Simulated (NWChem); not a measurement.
```csv
,SMILES,formula,geometry optimised at
A,[O](C)[SnH]([Cl])[Cl],CH4Cl2OSn,PBE-D3(BJ)/def2-SVP
B,CB(O)N=C=O,C2H4BNO2,PBE0/def2-SVP
C,N[SiH](O)F,SiNH4OF,PBE0/def2-SVP
D,[O]=[Cr](=[O])([F])[SH],CrHSO2F,PBE0/def2-SVP
```

Task: Rank by dipole moment, lowest first, as NWChem gives it at B97-D/def2-SVP; def2 core potentials past Kr. Flexible species stand in one conformer each, which need not be the lowest.

Result: C (0.87 D), A (1.18 D), D (2.01 D), B (3.46 D)
